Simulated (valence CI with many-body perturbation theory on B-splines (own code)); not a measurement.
**E1 line list for Mt5+**

Computed by configuration interaction combined with many-body perturbation theory (CI+MBPT): four valence electrons over a frozen Dirac-Fock core [Rn] 5f14, a basis of 7 s, 7 p, 8 d, 6 f, 4 g, 1 h functions for each j, with the one-electron correlation potential Σ1 (screened to all orders), the two-electron term Σ2, the three-electron term Σ3, Breit, model QED; selected single and double excitations, second order for the rest, scaled by the run's own slope (own B-spline code, finite nucleus).

No measured levels were compared; by estimate terms of the open shell hold to 2 to 4 % of their energy, and close levels can change places; different configurations can be misplaced against each other by 1,000 to 8,000 cm⁻¹. Among the levels kept, up to 320 cm⁻¹ of a level comes from second order outside the variational space, and about a tenth of that is noise between levels of different J, which matters for small intervals. The start configuration was taken from a lighter ion of the sequence.

Lines 101 to 150 of 600 in falling wavelength, among levels below 251950 cm⁻¹, chosen from the strongest by gf and those to the six lowest levels. Wavelengths and rates use the calculated energies, so an error of 2000 cm⁻¹ moves a line at 79.03 nm by 1.6 % and its rate by three times that or more. Electric multipoles are in the length gauge, E1 and E2 with the static RPA response of the core. Weak lines are less certain than strong ones. Lines between different terms over intervals too small for the method are left out, as are lines whose strength nearly cancels. Where a level lies close to another of its J and parity, the split of strength between their lines is uncertain. The highest levels of a list are the least certain.

Levels are named by their leading jj configuration (3d3/2^4 stands for four electrons in 3d with j = 3/2), which in mixed levels can hold well under half, so a name can repeat and another be missing. Letters in brackets count levels of one name in rising energy.

```csv
λ vac (nm),Upper,Lower,A (s⁻¹),S (a.u.)
79.03,(6d3/2 6d5/2^2 7p1/2) J=5 [a],(6d3/2^2 6d5/2^2) J=6,5.12e+08,1.37e+00
79.02,(6d3/2 6d5/2^2 7p3/2) J=4 [d],(6d3/2 6d5/2^2 7s) J=3 [c],1.42e+09,3.10e+00
78.77,(6d3/2 6d5/2^2 7p1/2) J=4 [b],(6d3/2^2 6d5/2^2) J=3 [b],2.71e+08,5.87e-01
78.70,(6d3/2^2 6d5/2 7p1/2) J=5,(6d3/2^3 6d5/2) J=4,5.05e+08,1.34e+00
78.54,(6d3/2 6d5/2^2 7p3/2) J=5 [c],(6d3/2 6d5/2^2 7s) J=4 [d],4.39e+08,1.16e+00
78.50,(6d3/2 6d5/2^2 7p3/2) J=5 [b],(6d3/2 6d5/2^2 7s) J=4 [c],1.18e+09,3.10e+00
78.46,(6d3/2 6d5/2^2 7p3/2) J=4 [a],(6d3/2 6d5/2^2 7s) J=3 [a],6.42e+08,1.38e+00
78.38,(6d3/2^2 6d5/2 7p3/2) J=3 [e],(6d3/2 6d5/2^2 7s) J=4 [b],3.41e+08,5.68e-01
78.34,(6d3/2 6d5/2^2 7p3/2) J=6 [b],(6d3/2 6d5/2^2 7s) J=5 [b],1.73e+09,5.35e+00
78.32,(6d3/2 6d5/2^2 7p3/2) J=4 [e],(6d3/2 6d5/2^2 7s) J=4 [d],3.62e+08,7.72e-01
78.31,(6d3/2 6d5/2^2 7p3/2) J=3 [d],(6d3/2 6d5/2^2 7s) J=2 [c],4.15e+08,6.89e-01
78.26,(6d3/2 6d5/2^2 7p1/2) J=2 [a],(6d3/2^2 6d5/2^2) J=3 [b],4.77e+08,5.64e-01
78.26,(6d3/2 6d5/2^2 7p3/2) J=4 [b],(6d3/2 6d5/2^2 7s) J=4 [c],4.27e+08,9.10e-01
78.26,(6d3/2 6d5/2^2 7p3/2) J=3 [f],(6d3/2 6d5/2^2 7s) J=3 [d],7.67e+08,1.27e+00
78.15,(6d3/2^2 6d5/2 7p3/2) J=3 [f],(6d3/2 6d5/2^2 7s) J=2 [b],4.81e+08,7.93e-01
77.80,(6d3/2^2 7s 7p1/2) J=2,(6d3/2^2 6d5/2^2) J=1,5.36e+08,6.23e-01
77.54,(6d3/2 6d5/2^2 7p3/2) J=4 [c],(6d3/2 6d5/2^2 7s) J=4 [c],1.27e+09,2.64e+00
77.33,(6d3/2 6d5/2 7s 7p1/2) J=2 [a],(6d3/2^2 6d5/2 7s) J=3 [c],5.54e+08,6.32e-01
77.31,(6d3/2^2 6d5/2 7p1/2) J=3 [b],(6d3/2^3 6d5/2) J=3,2.15e+08,3.44e-01
77.16,(6d3/2 6d5/2^2 7p1/2) J=5 [a],(6d3/2^2 6d5/2^2) J=5,3.78e+08,9.41e-01
77.14,(6d3/2 6d5/2^2 7p3/2) J=2 [d],(6d3/2 6d5/2^2 7s) J=2 [c],8.30e+08,9.40e-01
77.11,(6d3/2^2 6d5/2 7p1/2) J=2 [a],(6d3/2^3 6d5/2) J=1,7.75e+08,8.76e-01
77.11,(6d3/2 6d5/2^2 7p3/2) J=2 [c],(6d3/2 6d5/2^2 7s) J=1 [b],8.62e+08,9.76e-01
77.11,(6d3/2^2 6d5/2 7p3/2) J=4 [a],(6d3/2^2 6d5/2 7s) J=3 [b],4.41e+08,8.99e-01
77.10,(6d3/2 6d5/2^2 7p1/2) J=4 [a],(6d3/2^2 6d5/2^2) J=3 [a],6.21e+08,1.26e+00
77.10,(6d3/2 6d5/2^2 7p3/2) J=3 [d],(6d3/2 6d5/2^2 7s) J=3 [c],3.54e+08,5.60e-01
77.08,(6d5/2^3 7p1/2) J=5,(6d3/2^2 6d5/2 7s) J=4 [a],2.64e+08,6.57e-01
77.03,(6d3/2 6d5/2^2 7p3/2) J=4 [a],(6d3/2 6d5/2^2 7s) J=4 [b],3.10e+08,6.30e-01
77.02,(6d3/2 6d5/2^2 7p3/2) J=3 [a],(6d3/2 6d5/2^2 7s) J=3 [a],1.47e+09,2.32e+00
76.97,(6d3/2 6d5/2^2 7p3/2) J=5 [a],(6d3/2 6d5/2^2 7s) J=4 [b],1.46e+09,3.62e+00
76.96,(6d3/2^2 6d5/2 7p1/2) J=2 [b],(6d3/2^3 6d5/2) J=2,1.58e+08,1.77e-01
76.94,(6d3/2^2 6d5/2 7p3/2) J=3 [c],(6d3/2^2 6d5/2 7s) J=3 [b],7.20e+08,1.13e+00
76.93,(6d3/2^2 6d5/2 7p3/2) J=2 [f],(6d3/2 6d5/2^2 7s) J=2 [a],6.00e+08,6.74e-01
76.92,(6d3/2 6d5/2^2 7p3/2) J=3 [c],(6d3/2 6d5/2^2 7s) J=4 [c],1.19e+09,1.88e+00
76.80,(6d3/2^2 6d5/2 7p3/2) J=3 [f],(6d3/2 6d5/2^2 7s) J=2 [a],1.24e+09,1.94e+00
76.73,(6d3/2 6d5/2^2 7p3/2) J=2 [a],(6d3/2 6d5/2^2 7s) J=3 [a],1.50e+09,1.67e+00
76.66,(6d5/2^3 7p1/2) J=5,(6d3/2 6d5/2^3) J=6,8.95e+08,2.19e+00
76.61,(6d3/2 6d5/2^2 7p1/2) J=2 [e],(6d3/2^2 6d5/2 7s) J=2 [a],6.37e+08,7.07e-01
76.56,(6d3/2^2 6d5/2 7p3/2) J=2 [b],(6d3/2^2 6d5/2 7s) J=2 [c],5.36e+08,5.94e-01
76.52,(6d3/2^2 6d5/2 7p3/2) J=3 [a],(6d3/2^2 6d5/2 7s) J=2 [c],5.40e+08,8.37e-01
76.50,(6d3/2 6d5/2 7s 7p1/2) J=1 [d],(6d3/2 6d5/2^2 7s) J=2 [b],8.57e+08,5.68e-01
76.48,(6d3/2^2 6d5/2 7p3/2) J=4 [b],(6d3/2^2 6d5/2 7s) J=4 [b],6.28e+08,1.25e+00
76.46,(6d3/2^2 6d5/2 7p1/2) J=3 [b],(6d3/2^3 6d5/2) J=4,8.10e+08,1.25e+00
76.29,(6d3/2^2 6d5/2 7p3/2) J=2 [e],(6d3/2^2 6d5/2 7s) J=1 [b],9.24e+08,1.01e+00
76.28,(6d3/2 6d5/2^2 7p3/2) J=1 [c],(6d3/2^2 7s^2) J=2,1.12e+09,7.33e-01
76.16,(6d3/2 6d5/2 7s 7p1/2) J=4 [a],(6d3/2^2 6d5/2 7s) J=4 [a],3.12e+08,6.12e-01
76.16,(6d3/2 6d5/2^2 7p3/2) J=2 [b],(6d3/2 6d5/2^2 7s) J=1 [a],9.87e+08,1.08e+00
76.15,(6d3/2 6d5/2^2 7p3/2) J=5 [d],(6d3/2 6d5/2^2 7s) J=4 [d],2.31e+09,5.53e+00
76.14,(6d3/2 6d5/2^2 7p3/2) J=5 [c],(6d3/2 6d5/2^2 7s) J=5 [b],1.73e+09,4.16e+00
76.08,(6d3/2 6d5/2^2 7p3/2) J=3 [e],(6d3/2 6d5/2^2 7s) J=4 [d],7.79e+08,1.19e+00
```

Time and hardware: the calculation behind this needed 6.3 min (wall time) on one thread of Intel Xeon at 2.3 GHz. The host was shared with other jobs, which can slow a run.
